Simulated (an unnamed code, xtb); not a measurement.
One start relaxed at several levels (xtb for GFN2-xTB, else the unnamed code in def2-TZVP; correlated levels with the program's default frozen cores; the unnamed code runs restricted): SiHF3, start shape: square planar, trans F/F, F/H.

```xyz
5

Si     0.0493    -0.0089    -0.0136
F     -0.0392     1.2249    -1.1462
F     -1.5434     0.2800     0.4257
F      0.1378    -1.2428     1.1190
H      1.3955    -0.2532    -0.3849
```
Charge 0, spin multiplicity 1.

MP2 started from a stationary point reached with PBE0-D3(BJ)/def2-TZVP. The start has about C2v symmetry, which a relaxation tends to keep; saddle points are then followed down their imaginary modes, and whether a run stops on one can hang on numerical noise. Bonds are judged by distance (1.2 times the sum of covalent radii, 1.32 for bridging hydrogen, 1.5 where pieces are held stiffly; atoms across a flat four-ring of two O, N, S or halogen bridges, and doubly bridged s-block atoms, are not joined).

```csv
level,first stationary point,lowering from it (kcal/mol),final structure,point group,F–Si bonds (Å),Si–H bonds (Å),lowest mode (cm⁻¹),"rough cost (core-s, shared machine)"
GFN2-xTB,minimum,0.0,"same bonds, tetrahedral",C3v,1.580,1.428,212,-
PBE0-D3(BJ),"first-order saddle, 416i cm⁻¹",56.8,"same bonds, tetrahedral",C3v,1.573,1.461,299,100
MP2,"first-order saddle, 437i cm⁻¹",60.0,"same bonds, tetrahedral",C3v,[?],[?],[?],400 (from a pre-relaxed start)
```

Q: Estimate the withheld MP2 entries.

A: 
- MP2, F–Si bonds (Å): 1.577
- MP2, Si–H bonds (Å): 1.454
- MP2, lowest mode (cm⁻¹): 303

GFN2-xTB: The run left the plane of its flat start without a push: numerical noise or an electronic solution of lower symmetry broke it.
